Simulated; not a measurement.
Results of a calculation; reference values are marked as such.
All-electron atom: the actinium ion Ac2+ in [Rn] 7s1. Level of theory: Dirac Kohn-Sham, PBE, spin-unpolarised, spherical densities, finite nucleus; Fermi nuclear charge, rms radius 5.6697 fm (a radial shooting solver on a logarithmic mesh with Libxc functionals).

Radial electron density D(r) = 4 pi r^2 rho(r):

r (bohr),D(r) (e/bohr)
0.001706,38.36
0.002002,46.45
0.00233,55.22
0.002735,65.55
0.003209,76.85
0.003736,88.19
0.004384,100.3
0.005145,111.9
0.005989,121.6
0.007029,129.6
0.008248,134.5
0.009679,135.6
0.01127,133.4
0.01322,128.5
0.01552,122.9
0.01807,119.5
0.0212,120.8
0.02488,128.7
0.02896,141.6
0.03399,157.1
0.03988,168.5
0.0468,170.1
0.05449,161.4
0.06394,146.9
0.07504,137.5
0.08735,140.6
0.1025,154.2
0.1203,164.3
0.14,157.2
0.1643,132.0
0.1929,106.2
0.2263,99.00
0.2635,108.6
0.3092,116.3
0.3628,104.7
0.4224,79.13
0.4957,53.59
0.5817,40.17
0.6772,35.65
0.7947,31.31
0.9326,24.19
1.094,16.80
1.274,11.97
1.495,9.068
1.755,6.948
2.043,4.922
2.397,2.975
2.813,1.613
3.275,0.8914
3.843,0.4975
4.51,0.2664
5.292,0.1192
6.161,0.04267
7.23,0.01011
8.484,0.001551
9.877,0.0001659

D(r) has 4 maxima, at r = 0.00937, 0.0443, 0.123, 0.307 bohr, and minima at 0.0190, 0.0781, 0.219 bohr, inside which lie 2.06, 10.95, 30.07 electrons.

The calculation behind this needed 0.17 s (wall time) on one thread (processor not recorded).
